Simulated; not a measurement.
Geometry (Å), basis def2-TZVP:
```xyz
13

C     -1.79403     0.58772    -0.00076
C     -0.57839    -0.24740    -0.33712
C      0.55909    -0.07755     0.54921
C      1.91626    -0.31646     0.11060
Cl     2.59097     1.27055    -0.61024
Cl    -1.08156    -2.04942    -0.18070
H     -1.54988     1.63975    -0.13687
H     -2.62537     0.33357    -0.65273
H     -2.09549     0.42727     1.03133
H     -0.30249    -0.17136    -1.39003
H      0.38197     0.25797     1.55805
H      1.99341    -1.02259    -0.71279
H      2.61024    -0.54959     0.91298
```

Output of a run of the program:

```
Functional definition: B3LYP
integrals: 0.21 GiB planned
1554 factors; their error is unknown
0.32 GiB of the device are held for the grids
1.56 GiB of device memory are held for the factors and their scratch space
mean field: 1.63 GiB planned
mean field evaluation 1: about -29296.8897 eV, gradient 5.1e1 eV
mean field evaluation 2: about -29281.1013 eV, gradient 7.3e1 eV
mean field evaluation 4: about -29309.5220 eV, gradient 5.2e0 eV
mean field evaluation 8: about -29309.6517 eV, gradient 1.8e-1 eV
mean field evaluation 16: about -29309.6821 eV, gradient 7.3e-4 eV
mean field -29309.68211352 eV, -1077.1109508559 hartree, gradient 7.7e-5 eV, S^2 0.756075; 0 other end points of the search recorded, 0 dependent functions left out
the calculation of the forces begins
reference -29309.68241198 eV, -1077.1109618239 hartree; 33, 32 occupied and 207, 208 virtual orbitals, 1554 factors
relax step   1: F+E_penalty+E_count = -29310.25932623 eV  Δ(F+E_penalty+E_count) = +0.000e0 eV  max|allowed force component| = 3.332e-1 eV/Å  Δτ_max = 0.0000 Å  (33 SCF iters, accepted)
these checks for a lower state are left out or cut short: starts, cluster_reference, orbital_swaps, neighbouring_geometries, increment
integrals: 0.21 GiB planned
1554 factors; their error is unknown
0.32 GiB of the device are held for the grids
1.56 GiB of device memory are held for the factors and their scratch space
mean field: 1.63 GiB planned
mean field -29309.69861616 eV, -1077.1115573166 hartree, gradient 1.9e-5 eV, S^2 0.756038; 0 other end points of the search recorded, 0 dependent functions left out
the calculation of the forces begins
reference -29309.69891550 eV, -1077.1115683172 hartree; 33, 32 occupied and 207, 208 virtual orbitals, 1554 factors
relax step   2: F+E_penalty+E_count = -29310.27243384 eV  Δ(F+E_penalty+E_count) = -1.311e-2 eV  max|allowed force component| = 1.571e-1 eV/Å  Δτ_max = 0.0346 Å  (35 SCF iters, accepted)
these checks for a lower state are left out or cut short: starts, cluster_reference, orbital_swaps, neighbouring_geometries, increment
integrals: 0.21 GiB planned
1554 factors; their error is unknown
0.32 GiB of the device are held for the grids
1.56 GiB of device memory are held for the factors and their scratch space
mean field: 1.62 GiB planned
mean field evaluation 32: about -29309.7008 eV, gradient 1.3e-5 eV
mean field -29309.70077319 eV, -1077.1116365862 hartree, gradient 1.3e-5 eV, S^2 0.756018; 0 other end points of the search recorded, 0 dependent functions left out
the calculation of the forces begins
reference -29309.70107257 eV, -1077.1116475880 hartree; 33, 32 occupied and 207, 208 virtual orbitals, 1554 factors
relax step   3: F+E_penalty+E_count = -29310.27409975 eV  Δ(F+E_penalty+E_count) = -1.666e-3 eV  max|allowed force component| = 5.304e-2 eV/Å  Δτ_max = 0.0150 Å  (36 SCF iters, accepted)
these checks for a lower state are left out or cut short: starts, cluster_reference, orbital_swaps, neighbouring_geometries, increment
integrals: 0.21 GiB planned
1554 factors; their error is unknown
0.32 GiB of the device are held for the grids
1.56 GiB of device memory are held for the factors and their scratch space
mean field: 1.62 GiB planned
mean field -29309.70105862 eV, -1077.1116470753 hartree, gradient 1.3e-5 eV, S^2 0.755985; 0 other end points of the search recorded, 0 dependent functions left out
the calculation of the forces begins
reference -29309.70135784 eV, -1077.1116580716 hartree; 33, 32 occupied and 207, 208 virtual orbitals, 1554 factors
relax step   4: F+E_penalty+E_count = -29310.27494176 eV  Δ(F+E_penalty+E_count) = -8.420e-4 eV  max|allowed force component| = 4.123e-2 eV/Å  Δτ_max = 0.0268 Å  (35 SCF iters, accepted)
these checks for a lower state are left out or cut short: starts, cluster_reference, orbital_swaps, neighbouring_geometries, increment
integrals: 0.21 GiB planned
1554 factors; their error is unknown
0.32 GiB of the device are held for the grids
1.56 GiB of device memory are held for the factors and their scratch space
mean field: 1.62 GiB planned
mean field -29309.70092137 eV, -1077.1116420316 hartree, gradient 1.2e-5 eV, S^2 0.755972; 0 other end points of the search recorded, 0 dependent functions left out
the calculation of the forces begins
reference -29309.70122063 eV, -1077.1116530291 hartree; 33, 32 occupied and 207, 208 virtual orbitals, 1554 factors
relax step   5: F+E_penalty+E_count = -29310.27497421 eV  Δ(F+E_penalty+E_count) = -3.245e-5 eV  max|allowed force component| = 6.460e-2 eV/Å  Δτ_max = 0.0147 Å  (35 SCF iters, accepted)
these checks for a lower state are left out or cut short: starts, cluster_reference, orbital_swaps, neighbouring_geometries, increment
integrals: 0.21 GiB planned
1554 factors; their error is unknown
0.32 GiB of the device are held for the grids
1.56 GiB of device memory are held for the factors and their scratch space
mean field: 1.62 GiB planned
mean field -29309.70066854 eV, -1077.1116327403 hartree, gradient 2.2e-5 eV, S^2 0.755904; 0 other end points of the search recorded, 0 dependent functions left out
the calculation of the forces begins
reference -29309.70096784 eV, -1077.1116437393 hartree; 33, 32 occupied and 207, 208 virtual orbitals, 1554 factors
relax step   6: F+E_penalty+E_count = -29310.27630819 eV  Δ(F+E_penalty+E_count) = -1.334e-3 eV  max|allowed force component| = 5.821e-2 eV/Å  Δτ_max = 0.0745 Å  (33 SCF iters, accepted)
these checks for a lower state are left out or cut short: starts, cluster_reference, orbital_swaps, neighbouring_geometries, increment
integrals: 0.21 GiB planned
1554 factors; their error is unknown
0.32 GiB of the device are held for the grids
1.56 GiB of device memory are held for the factors and their scratch space
mean field: 1.63 GiB planned
mean field -29309.70035088 eV, -1077.1116210663 hartree, gradient 1.3e-5 eV, S^2 0.755874; 0 other end points of the search recorded, 0 dependent functions left out
the calculation of the forces begins
reference -29309.70065025 eV, -1077.1116320680 hartree; 33, 32 occupied and 207, 208 virtual orbitals, 1554 factors
relax step   7: F+E_penalty+E_count = -29310.27668419 eV  Δ(F+E_penalty+E_count) = -3.760e-4 eV  max|allowed force component| = 3.003e-2 eV/Å  Δτ_max = 0.0332 Å  (34 SCF iters, accepted)
these checks for a lower state are left out or cut short: starts, cluster_reference, orbital_swaps, neighbouring_geometries, increment
integrals: 0.21 GiB planned
1554 factors; their error is unknown
0.32 GiB of the device are held for the grids
1.56 GiB of device memory are held for the factors and their scratch space
mean field: 1.63 GiB planned
mean field evaluation 64: about -29309.6995 eV, gradient 4.0e-1 eV
mean field -29309.69996579 eV, -1077.1116069146 hartree, gradient 1.3e-5 eV, S^2 0.755818; 0 other end points of the search recorded, 0 dependent functions left out
the calculation of the forces begins
reference -29309.70026517 eV, -1077.1116179168 hartree; 33, 32 occupied and 207, 208 virtual orbitals, 1554 factors
relax step   8: F+E_penalty+E_count = -29310.27686005 eV  Δ(F+E_penalty+E_count) = -1.759e-4 eV  max|allowed force component| = 2.173e-2 eV/Å  Δτ_max = 0.0220 Å  (34 SCF iters, accepted)
these checks for a lower state are left out or cut short: starts, cluster_reference, orbital_swaps, neighbouring_geometries, increment
integrals: 0.21 GiB planned
1554 factors; their error is unknown
0.32 GiB of the device are held for the grids
1.56 GiB of device memory are held for the factors and their scratch space
mean field: 1.62 GiB planned
mean field -29309.70009905 eV, -1077.1116118119 hartree, gradient 1.3e-5 eV, S^2 0.755819; 0 other end points of the search recorded, 0 dependent functions left out
the calculation of the forces begins
reference -29309.70039851 eV, -1077.1116228167 hartree; 33, 32 occupied and 207, 208 virtual orbitals, 1554 factors
relax step   9: F+E_penalty+E_count = -29310.27689465 eV  Δ(F+E_penalty+E_count) = -3.460e-5 eV  max|allowed force component| = 1.660e-2 eV/Å  Δτ_max = 0.0133 Å  (34 SCF iters, accepted)
these checks for a lower state are left out or cut short: starts, cluster_reference, orbital_swaps, neighbouring_geometries, increment
integrals: 0.21 GiB planned
1554 factors; their error is unknown
0.32 GiB of the device are held for the grids
1.56 GiB of device memory are held for the factors and their scratch space
mean field: 1.62 GiB planned
mean field -29309.70012288 eV, -1077.1116126876 hartree, gradient 1.3e-5 eV, S^2 0.755823; 0 other end points of the search recorded, 0 dependent functions left out
the calculation of the forces begins
reference -29309.70042230 eV, -1077.1116236912 hartree; 33, 32 occupied and 207, 208 virtual orbitals, 1554 factors
relax step  10: F+E_penalty+E_count = -29310.27692519 eV  Δ(F+E_penalty+E_count) = -3.054e-5 eV  max|allowed force component| = 1.931e-3 eV/Å  Δτ_max = 0.0039 Å  (36 SCF iters, accepted)
integrals: 0.21 GiB planned
1554 factors; their error is unknown
0.32 GiB of the device are held for the grids
1.56 GiB of device memory are held for the factors and their scratch space
mean field: 1.62 GiB planned
mean field evaluation 96: about -29309.6691 eV, gradient 2.9e-1 eV
mean field -29309.70012288 eV, -1077.1116126876 hartree, gradient 1.3e-5 eV, S^2 0.755823; 1 other end points of the search recorded, 0 dependent functions left out
the calculation of the forces begins
reference -29309.70042230 eV, -1077.1116236912 hartree; 33, 32 occupied and 207, 208 virtual orbitals, 1554 factors
Total energy: -29310.27722461 eV, -1077.1328207851 hartree
Atom 0 at    -1.809409     0.580250     0.014544 Å, force     0.001602    -0.001931    -0.000315 eV/Å
Atom 1 at    -0.579769    -0.226327    -0.337348 Å, force    -0.001322     0.001744     0.000997 eV/Å
Atom 2 at     0.558691    -0.056350     0.568437 Å, force     0.000092     0.001743     0.001839 eV/Å
Atom 3 at     1.926926    -0.314394     0.128174 Å, force     0.000152    -0.000834    -0.000439 eV/Å
Atom 4 at     2.586140     1.173406    -0.780146 Å, force    -0.000271    -0.001281     0.000935 eV/Å
Atom 5 at    -1.035342    -2.052710    -0.313965 Å, force     0.000052    -0.000216    -0.000694 eV/Å
Atom 6 at    -1.572414     1.644002    -0.063852 Å, force    -0.000072     0.000626    -0.000032 eV/Å
Atom 7 at    -2.631237     0.354623    -0.662721 Å, force    -0.000017    -0.000178    -0.000007 eV/Å
Atom 8 at    -2.131288     0.370108     1.034845 Å, force     0.000182    -0.000167    -0.000214 eV/Å
Atom 9 at    -0.284903    -0.078507    -1.374355 Å, force    -0.000259    -0.000730     0.000148 eV/Å
Atom 10 at     0.376333     0.281933     1.580381 Å, force     0.000383     0.000022    -0.001762 eV/Å
Atom 11 at     1.996181    -1.121765    -0.596223 Å, force    -0.000591     0.000840    -0.000615 eV/Å
Atom 12 at     2.624815    -0.471796     0.943147 Å, force     0.000070     0.000364     0.000158 eV/Å
Dipole moment:    -0.105793     0.128051     0.221737 e Å
```

Problem. Write an input that produces this run.

Solution. One answer among several that fit: 
Input:
```yaml
crystal:
  periodic: [false, false, false]
  atoms:
    - {symbol: C, position_ang: [-1.79403191, 0.58771705, -0.00076091]}
    - {symbol: C, position_ang: [-0.57839288, -0.24739734, -0.33712362]}
    - {symbol: C, position_ang: [0.55909359, -0.07754765, 0.54920981]}
    - {symbol: C, position_ang: [1.91626100, -0.31645796, 0.11059820]}
    - {symbol: Cl, position_ang: [2.59096993, 1.27054840, -0.61024189]}
    - {symbol: Cl, position_ang: [-1.08156259, -2.04941749, -0.18069934]}
    - {symbol: H, position_ang: [-1.54988327, 1.63974670, -0.13687093]}
    - {symbol: H, position_ang: [-2.62536671, 0.33356898, -0.65273007]}
    - {symbol: H, position_ang: [-2.09549238, 0.42726626, 1.03133333]}
    - {symbol: H, position_ang: [-0.30249445, -0.17135525, -1.39003115]}
    - {symbol: H, position_ang: [0.38196593, 0.25797489, 1.55804820]}
    - {symbol: H, position_ang: [1.99341418, -1.02258818, -0.71279355]}
    - {symbol: H, position_ang: [2.61024331, -0.54958651, 0.91298002]}
basis:
  gaussian:
    orbitals: def2-TZVP
hamiltonian:
  xc: b3lyp
  dispersion: d3bj
magnetization: {spin_polarized: true, initial_magnetization: 1}
relax: {f_tol: 0.002, max_steps: 150}
```
